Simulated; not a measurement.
Reactions of C4H9F (`CCCCF`).

Computed with an electronic-structure code on PBE0-D4/def2-TZVP structures; ΔE is electronic, products minus reactants. CCSD(T)/CBS adds triple-zeta CCSD(T) − MP2 to the extrapolated MP2 energy (def2 sets, frozen cores). This one scheme is used for every species. Functionals use def2-TZVPP. B3LYP here is the variant with VWN-RPA as its local correlation; programs differ in this. Elements past krypton have def2 core potentials. For Ga, I, Se outer-core shells are correlated without core-valence functions, which leaves a few kJ/mol of doubt a bond. Scalar relativity is left out up to krypton. Each species was taken in one conformer, which may not be the lowest.

| reaction | CCSD(T)/CBS(def2) (kJ/mol) |
| --- | --- |
| `CCCCF` + `[OH][Al]([OH])[Cl]` → `C[O][Al]([OH])[Cl]` + `CCCF` | 62 |
| `CCCCF` + ethanol → `CCOCCF` + ethane | 36 |
| `CCCCF` + H–F → `FCCCF` + CH₄ | ? |
| `CCCCF` + CH₃SH → `CCCCSC` + H–F | -43 |
| `CCCCF` + HI → `FCCI` + ethane | 1 |
| `CCCCF` + `FBS` → `FBSCF` + propane | ? |
| `CCCCF` + `[NH2][Ga]([SH])[Cl]` → `C[NH][Ga]([SH])[Cl]` + `CCCF` | 42 |
| `CCCCF` + ethanol → `CCCOCC` + fluoromethane | ? |
| `CCCCF` + CH₃OH → `CCCCO` + fluoromethane | 4 |
| `CCCCF` + `[SiH3][SeH]` → `CC[Se][SiH3]` + `CCF` | 3 |

Question: Fill in the missing values. (An estimate is asked.)

Answer: the program gave: `CCCCF` + H–F → `FCCCF` + CH₄: +35.1 kJ/mol; `CCCCF` + `FBS` → `FBSCF` + propane: +21.1 kJ/mol; `CCCCF` + ethanol → `CCCOCC` + fluoromethane: +47.3 kJ/mol.

Largest T1 diagnostic: 0.014, for `FBS`.

Wall times of runs on species here (2 to 18 atoms): PBE0-D4/def2-TZVPP single point (26 runs), 0.15 to 14 s each on 2 to 8 threads, plus one NVIDIA H100 GPU for 2 of the runs; PBE0-D4/def2-TZVP vibrational analysis (24 runs), 1.2 s to 6.8 min each on 2 to 8 threads. They ran on various AMD EPYC, Arm Neoverse and Intel Xeon processors (where recorded). Some hosts and some GPUs were shared with other jobs. The program was a development build.
